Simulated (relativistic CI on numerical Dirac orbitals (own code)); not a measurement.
## Calculated levels, Ds⁷⁺

These numbers are calculated, not measured: Dirac-Coulomb-Breit CI, orbitals from a KLI potential per configuration, a model potential for QED, unscaled Slater integrals (own radial code, finite nucleus).

Configurations in the expansion (outside the closed core [Xe] 4f14 5d10 6s2): 5f14 6p6 6d3, 5f14 6p6 6d2 7s, 5f14 6p6 6d2 6f, 5f14 6p6 6d 7s 7p, 5f14 6p6 6d2 7p, 5f14 6p5 6d4, 5f14 6p6 6d 6f 7s, 5f14 6p6 6d2 6g, 5f14 6p6 6d2 7d, 5f14 6p6 6d2 8s, 5f14 6p6 6d2 8p, 5f14 6p6 6d2 5g, 5f14 6p5 6d3 6f, 5f13 6p6 6d4, 5f14 6p6 6d2 7f, 5f14 6p6 6d 5g 7p, 5f14 6p6 6d2 9s, 5f14 6p5 6d3 7s, 5f14 6p6 6d2 9p, 5f13 6p6 6d3 7s, 5f13 6p6 6d3 5g, 5f14 6p6 6d 6g 7p, 5f14 6p6 6d 5g 6f, 5f14 6p6 6d 7s2, 5f14 6p6 6f 7s2, 5f14 6p6 7s2 7p, 5f14 6p6 6g 7s2, 5f14 6p6 7s2 7d, 5f14 6p6 6d 6f2, 5f14 6p6 6f2 7s, 5f14 6p6 6f3, 5f14 6p6 6f2 7p, 5f14 6p6 6f2 6g, 5f14 6p6 6f2 7d, 5f14 6p6 6d 7p2, 5f14 6p6 7s 7p2, 5f14 6p6 6f 7p2, 5f14 6p6 7p3, 5f14 6p6 6g 7p2, 5f14 6p6 7p2 7d, 5f14 6p6 6d 5g 7s, 5f14 6p6 5g 7s2, 5f14 6p6 5g 6f 7s, 5f14 6p6 5g 7s 7p, 5f14 6p6 5g 6g 7s, 5f14 6p6 5g 7s 7d, 5f14 6p6 6d 6f 7p, 5f14 6p6 6f 7s 7p, 5f14 6p6 6f 6g 7p, 5f14 6p6 6f 7p 7d, 5f14 6p6 6d 5g2, 5f14 6p6 5g2 7s, 5f14 6p6 5g2 6f, 5f14 6p6 5g2 7p, 5f14 6p6 5g2 6g, 5f14 6p6 5g2 7d, 5f14 6p6 6d 6g 7s, 5f14 6p6 6f 6g 7s, 5f14 6p6 6g 7s 7p, 5f14 6p6 6g2 7s, 5f14 6p6 6g 7s 7d, 5f14 6p6 6d 6g2, 5f14 6p6 6f 6g2, 5f14 6p6 6g2 7p, 5f14 6p6 6g3, 5f14 6p6 6g2 7d. Double excitations out of closed p, d and f shells are left out; levels of such configurations are missing from the list, as are those of other unlisted configurations, and high levels can miss mixing partners. These lack a partner that the ground configuration has and come out too high: 5f14 6p6 6d2 8s, 5f14 6p6 6d2 8p, 5f14 6p6 6d2 5g, 5f14 6p5 6d3 6f, 5f14 6p6 6d2 7f.

The lowest level is 5f14 6p6 6d3 4F_3/2, with 59 % of that term; Hund's rules for 5f14 6p6 6d3 give 4F with J = 3/2, in agreement.

| No. | Configuration | Term | J | E (cm⁻¹) | % | Landé g | jj configuration (%) |
| --- | --- | --- | --- | --- | --- | --- | --- |
| 1 | 5f14 6p6 6d3 | 4F | 3/2 | 0.0 | 59 | 0.626 | 6d3/2^3 (91) |
| 2 | 5f14 6p6 6d3 | 4F | 5/2 | 20150.3 | 88 | 1.048 | 6d3/2^2 6d5/2 (95) |
| 3 | 5f14 6p6 6d3 | 4P | 3/2 | 26690.8 | 38 | 1.238 | 6d3/2^2 6d5/2 (92) |
| 4 | 5f14 6p6 6d3 | 4F | 7/2 | 28505.0 | 52 | 1.093 | 6d3/2^2 6d5/2 (85) |
| 5 | 5f14 6p6 6d3 | 2G | 9/2 | 30288.7 | 42 | 1.083 | 6d3/2^2 6d5/2 (94) |
| 6 | 5f14 6p6 6d3 | 4P | 1/2 | 30872.4 | 55 | 1.784 | 6d3/2^2 6d5/2 (98) |
| 7 | 5f14 6p6 6d3 | 4P | 5/2 | 48090.0 | 64 | 1.413 | 6d3/2^2 6d5/2 (69) |
| 8 | 5f14 6p6 6d3 | 2G | 7/2 | 49747.6 | 49 | 1.060 | 6d3/2 6d5/2^2 (90) |
| 9 | 5f14 6p6 6d3 | 4F | 9/2 | 52952.7 | 53 | 1.137 | 6d3/2 6d5/2^2 (89) |
| 10 | 5f14 6p6 6d3 | 4P | 3/2 | 57662.8 | 44 | 1.182 | 6d3/2 6d5/2^2 (95) |
| 11 | 5f14 6p6 6d3 | 2P | 1/2 | 58105.9 | 52 | 1.552 | 6d3/2 6d5/2^2 (96) |
| 12 | 5f14 6p6 6d3 | 2H | 11/2 | 62233.5 | 99 | 1.091 | 6d3/2 6d5/2^2 (99) |
| 13 | 5f14 6p6 6d3 | 2D | 5/2 | 65182.9 | 62 | 1.145 | 6d3/2 6d5/2^2 (67) |
| 14 | 5f14 6p6 6d3 | 2F | 5/2 | 67223.9 | 42 | 1.113 | 6d3/2 6d5/2^2 (88) |
| 15 | 5f14 6p6 6d3 | 2F | 7/2 | 70634.8 | 85 | 1.115 | 6d3/2 6d5/2^2 (92) |
| 16 | 5f14 6p6 6d3 | 2P | 3/2 | 81102.5 | 44 | 1.131 | 6d5/2^3 (51) |
| 17 | 5f14 6p6 6d3 | 2G | 9/2 | 81342.0 | 54 | 1.133 | 6d5/2^3 (93) |
| 18 | 6d2(3F) 7s | 4F | 3/2 | 92663.6 | 84 | 0.469 | 6d3/2^2 7s (92) |
| 19 | 6d2(3F) 7s | 4F | 5/2 | 98651.0 | 62 | 1.041 | 6d3/2^2 7s (83) |
| 20 | 5f14 6p6 6d3 | 2D | 3/2 | 99253.1 | 85 | 0.881 | 6d3/2 6d5/2^2 (52) |
| 21 | 5f14 6p6 6d3 | 2D | 5/2 | 105674.9 | 66 | 1.164 | 6d5/2^3 (81) |
| 22 | 6d2(3P) 7s | 4P | 1/2 | 114801.0 | 77 | 2.435 | 6d3/2^2 7s (84) |
| 23 | 6d2(3F) 7s | 4F | 7/2 | 118657.8 | 92 | 1.228 | 6d3/2 6d5/2 7s (96) |
| 24 | 6d2(3F) 7s | 4F | 5/2 | 125106.0 | 33 | 1.163 | 6d3/2 6d5/2 7s (88) |
| 25 | 6d2(3P) 7s | 4P | 3/2 | 129302.3 | 87 | 1.600 | 6d3/2 6d5/2 7s (98) |
| 26 | 6d2(3F) 7s | 4F | 9/2 | 130534.7 | 65 | 1.256 | 6d3/2 6d5/2 7s (78) |
| 27 | 6d2(3F) 7s | 2F | 5/2 | 133778.6 | 50 | 1.160 | 6d3/2 6d5/2 7s (93) |
| 28 | 6d2(1D) 7s | 2D | 3/2 | 139189.8 | 50 | 1.007 | 6d3/2 6d5/2 7s (81) |
| 29 | 6d2(1G) 7s | 2G | 7/2 | 140168.9 | 67 | 0.969 | 6d3/2 6d5/2 7s (97) |
| 30 | 6d2(3P) 7s | 2P | 1/2 | 147156.8 | 77 | 0.999 | 6d3/2 6d5/2 7s (85) |
| 31 | 6d2(1G) 7s | 2G | 9/2 | 154470.7 | 64 | 1.188 | 6d5/2^2 7s (78) |
| 32 | 6d2(1D) 7s | 2D | 5/2 | 160250.6 | 52 | 1.323 | 6d5/2^2 7s (96) |
| 33 | 6d2(3F) 7s | 2F | 7/2 | 163680.7 | 61 | 1.072 | 6d5/2^2 7s (94) |
| 34 | 6d2(3P) 7s | 2P | 3/2 | 171523.3 | 66 | 1.194 | 6d5/2^2 7s (83) |
| 35 | 6d2(3F) 7p | 4G° | 5/2 | 178784.2 | 54 | 0.735 | 6d3/2^2 7p1/2 (97) |
| 36 | 6d2(1S) 7s | 2S | 1/2 | 186690.1 | 77 | 1.903 | 6d5/2^2 7s (94) |
| 37 | 6d2(3F) 7p | 2D° | 3/2 | 189066.2 | 39 | 0.746 | 6d3/2^2 7p1/2 (93) |
| 38 | 6d2(3P) 7p | 4D° | 1/2 | 202785.6 | 44 | 0.673 | 6d3/2^2 7p1/2 (92) |
| 39 | 5f14 6p6 6d 7s2 | 2D | 3/2 | 206003.0 | 94 | 0.800 | 6d3/2 (94) |
| 40 | 6d2(3F) 7p | 4G° | 7/2 | 209606.2 | 59 | 1.020 | 6d3/2 6d5/2 7p1/2 (97) |
| 41 | 6d2(3F) 7p | 4F° | 5/2 | 210575.8 | 35 | 1.091 | 6d3/2 6d5/2 7p1/2 (97) |
| 42 | 6d2(1D) 7p | 2D° | 3/2 | 217533.9 | 29 | 1.194 | 6d3/2 6d5/2 7p1/2 (94) |
| 43 | 6d2(3P) 7p | 4P° | 1/2 | 220157.9 | 43 | 1.713 | 6d3/2 6d5/2 7p1/2 (98) |
| 44 | 6d2(1G) 7p | 2H° | 9/2 | 221478.4 | 36 | 1.070 | 6d3/2 6d5/2 7p1/2 (91) |
| 45 | 6d2(1D) 7p | 2F° | 5/2 | 222759.4 | 25 | 1.113 | 6d3/2 6d5/2 7p1/2 (94) |
| 46 | 6d2(1G) 7p | 2F° | 7/2 | 225476.8 | 36 | 1.172 | 6d3/2 6d5/2 7p1/2 (86) |
| 47 | 6d2(3P) 7p | 4D° | 3/2 | 226951.1 | 41 | 1.313 | 6d3/2 6d5/2 7p1/2 (94) |
| 48 | 5f14 6p6 6d 7s2 | 2D | 5/2 | 234435.2 | 96 | 1.200 | 6d5/2 (96) |
| 49 | 6d2(1G) 7p | 2F° | 7/2 | 246399.9 | 32 | 1.158 | 6d5/2^2 7p1/2 (87) |
| 50 | 6d2(1G) 7p | 2H° | 9/2 | 249131.6 | 31 | 1.095 | 6d5/2^2 7p1/2 (89) |
| 51 | 5f14 6p6 6d2 7p | 2P° | 3/2 | 251024.0 | 23 | 1.404 | 6d5/2^2 7p1/2 (92) |
| 52 | 6d2(1D) 7p | 2F° | 5/2 | 252188.6 | 29 | 1.114 | 6d5/2^2 7p1/2 (90) |
| 53 | 6d2(3F) 7p | 4F° | 3/2 | 260877.9 | 34 | 0.857 | 6d3/2^2 7p3/2 (93) |
| 54 | 6d2(3F) 7p | 2F° | 5/2 | 262246.4 | 34 | 0.964 | 6d3/2^2 7p3/2 (89) |
| 55 | 6d2(3F) 7p | 4D° | 1/2 | 262948.2 | 69 | 0.224 | 6d3/2^2 7p3/2 (94) |
| 56 | 6d2(3F) 7p | 2G° | 7/2 | 263760.5 | 38 | 1.029 | 6d3/2^2 7p3/2 (95) |
| 57 | 6d2(1S) 7p | 2P° | 1/2 | 273408.7 | 71 | 0.655 | 6d5/2^2 7p1/2 (85) |
| 58 | 5f14 6p6 6d 7s 7p | 4F° | 3/2 | 275175.7 | 70 | 0.547 | 6d3/2 7s 7p1/2 (92) |
| 59 | 6d2(3P) 7p | 4P° | 3/2 | 281444.5 | 20 | 1.358 | 6d3/2^2 7p3/2 (75) |
| 60 | 5f14 6p6 6d 7s 7p | 4F° | 5/2 | 284713.8 | 39 | 1.061 | 6d3/2 7s 7p1/2 (70) |
| 61 | 6d2(3F) 7p | 4G° | 9/2 | 287251.8 | 60 | 1.184 | 6d3/2 6d5/2 7p3/2 (97) |
| 62 | 6d2(3F) 7p | 4F° | 7/2 | 288095.5 | 46 | 1.135 | 6d3/2 6d5/2 7p3/2 (96) |
| 63 | 5f14 6p6 6d 7s 7p | 4D° | 1/2 | 288519.3 | 51 | 0.359 | 6d3/2 7s 7p1/2 (73) |
| 64 | 6d2(3F) 7p | 4D° | 3/2 | 288768.8 | 40 | 1.083 | 6d3/2 6d5/2 7p3/2 (62) |
| 65 | 6d2(3F) 7p | 2F° | 5/2 | 288993.3 | 37 | 1.083 | 6d3/2 6d5/2 7p3/2 (87) |
| 66 | 5f14 6p6 6d 7s 7p | 4D° | 3/2 | 293354.7 | 18 | 1.278 | 6d3/2 6d5/2 7p3/2 (41) |
| 67 | 6d2(3P) 7p | 4D° | 7/2 | 294193.6 | 39 | 1.195 | 6d3/2 6d5/2 7p3/2 (93) |
| 68 | 6d2(3P) 7p | 2S° | 1/2 | 295504.8 | 35 | 1.545 | 6d3/2 6d5/2 7p3/2 (87) |
| 69 | 6d2(1D) 7p | 2D° | 5/2 | 298328.3 | 46 | 1.256 | 6d3/2 6d5/2 7p3/2 (77) |
| 70 | 6d2(3P) 7p | 2P° | 3/2 | 298844.9 | 29 | 1.340 | 6d3/2 6d5/2 7p3/2 (87) |

Energies count from the lowest computed level; ° marks odd parity. Percentages are summed over parent terms; the parents shown are those of the largest component, closed shells are left out there. Filled j subshells are mostly left out of the jj labels.

The mean weight of the leading LS term, summed over parents, in these 70 levels is 53 %, and that of the leading jj configuration (from the same eigenvectors) 87 %, so jj coupling describes them better and the LS labels are nominal.

At this charge configurations can still be misplaced by up to about 7 % of their energy. Terms inside the open d or f shell come out 10 to 20 % too wide with unscaled integrals. Levels and lines within the n = 5 or 6 shells can be off by up to 10 % or somewhat more, and those that change n by about 2 %, since core polarisation is missing.

LS names give the leading component of a level, which can be under half, so a name can repeat, a term be missing and a line seem to break the LS rules.

The run behind this took 15 s of wall time on one thread of Intel Xeon 6975P-C (Granite Rapids). The host was shared, so the time is rough.
